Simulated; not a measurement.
`[CH3][Al]([CH3])[OH]` + CH₃OH → `C[O][Al]([CH3])[OH]` + CH₄ at 600 K and 1 bar (ligand exchange at the Al–C bond).

Gas-phase electronic energies from the program, PBE0-D4/def2-TZVP geometries. CCSD(T)/CBS adds triple-zeta CCSD(T) − MP2 to the extrapolated MP2 energy (def2 sets, frozen cores). This one scheme is used for every species. One conformer a species, not always the lowest.

```json
{"species": "`[CH3][Al]([CH3])[OH]`", "CCSD(T)/CBS energy (Eh)": "-397.58789", "H − E (kJ/mol)": "286.6", "S (J/(mol·K))": "459.6"}
{"species": "CH₃OH", "CCSD(T)/CBS energy (Eh)": "-115.61712", "H − E (kJ/mol)": "163.6", "S (J/(mol·K))": "277.3"}
{"species": "`C[O][Al]([CH3])[OH]`", "CCSD(T)/CBS energy (Eh)": "-472.79725", "H − E (kJ/mol)": "310.5", "S (J/(mol·K))": "487.4"}
{"species": "CH₄", "CCSD(T)/CBS energy (Eh)": "-40.46206", "H − E (kJ/mol)": "140.4", "S (J/(mol·K))": "215.7"}
```

H − E and S are ideal-gas, rigid-rotor, harmonic terms from PBE0-D4/def2-TZVP, for one conformer and one mirror image of each species. 1 Eh = 2625.50 kJ/mol, R = 8.31446 J/(mol·K).

Task: By hand: ΔE, ΔH, ΔS and ΔG.

Result: ΔE = (-472.79725) + (-40.46206) − (-397.58789) − (-115.61712) = -0.05430 Eh = -142.6 kJ/mol. Δ(H − E) = 310.5 + 140.4 − 286.6 − 163.6 = 0.7, so ΔH = -141.9 kJ/mol. ΔS = 487.4 + 215.7 − 459.6 − 277.3 = -33.8 J/(mol·K). ΔG = -141.9 − 600 × (-33.8)/1000 = -121.6 kJ/mol.

Task: By hand: the equilibrium constant, and the temperature at which ΔG would vanish if ΔH and ΔS stayed fixed.

Result: log₁₀ K = −ΔG/(RT ln 10) = 10.6. ΔG = 0 at ΔH/ΔS = 4198 K, far beyond where these terms or the molecules hold.

ΔH outweighs TΔS. A doubt of 5 kJ/mol in ΔE shifts log₁₀ K by 0.4 here. Other conformers and mirror images would add mixing entropy, several J/(mol·K) or more a flexible species. Modes under 60 cm⁻¹, often nearly free rotors, make the harmonic entropy too high. These are equilibria of isolated gas molecules and say nothing of rates. Largest T1 diagnostic: 0.012 (customary marks: 0.02 for closed shells, 0.045 for open ones).

Wall times of runs on species here (5 to 12 atoms): PBE0-D4/def2-TZVP relaxation (4 runs), 0.85 s to 1.9 min each; PBE0-D4/def2-TZVP vibrational analysis (4 runs), 1.7 s to 4.7 min each. They ran on 2 to 4 threads of Arm Neoverse V2 (where recorded). Some hosts were shared, so the times are rough. The program was a development build.
